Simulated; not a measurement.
Values are calculated unless marked as measured or tabulated.
Te II, 51 electrons, occupied as [Kr] 4d10 5s2 5p3.

Level of theory: Dirac Kohn-Sham, PBE, spin-unpolarised, spherical densities, finite nucleus; open shells fill j = l - 1/2 first; Fermi nuclear charge, rms radius 4.7423 fm (a radial shooting solver on a logarithmic mesh with Libxc functionals).

Energy parts (eV):
| part | energy |
|---|---|
| total | -184935.914 |
| kinetic | 195571.075 |
| electron-nucleus | -448807.784 |
| Hartree | 73084.577 |
| exchange-correlation | -4783.782 |

Orbitals (lengths in bohr, moments of r in powers of bohr; r(max) is where P^2 peaks):
orbital  occ.  eigenvalue (eV)   r(max)  small-component weight
1s1/2       2        -31613.32  0.01793                3.66e-02
2s1/2       2        -4853.837   0.1015                7.80e-03
2p1/2       2        -4548.332  0.07795                7.83e-03
2p3/2       4        -4273.846  0.08265                7.45e-03
3s1/2       2        -973.0150   0.2928                2.29e-03
3p1/2       2        -847.3827   0.2792                2.24e-03
3p3/2       4        -796.2235   0.2898                2.13e-03
3d3/2       4        -574.6079   0.2361                2.01e-03
3d5/2       6        -563.9104   0.2391                1.98e-03
4s1/2       2        -172.9902   0.7014                6.43e-04
4p1/2       2        -129.8143   0.7218                5.81e-04
4p3/2       4        -120.1023   0.7461                5.49e-04
4d3/2       4         -51.2348   0.8060                4.06e-04
4d5/2       6         -49.7662   0.8148                3.97e-04
5s1/2       2         -23.2505    1.779                1.05e-04
5p1/2       2         -14.1754    2.054                7.34e-05
5p3/2       1         -13.2548    2.137                6.78e-05
6s1/2       0          -4.9067    4.809                1.82e-05

The highest occupied level is 5p3/2 at -13.255 eV. Summed over all electrons, <r^2> = 49.14 bohr^2, which gives a Langevin (diamagnetic) susceptibility term of -38.9 x 10^-6 cm^3/mol.

The calculation behind this took 0.16 s of wall time on one thread (processor not recorded).
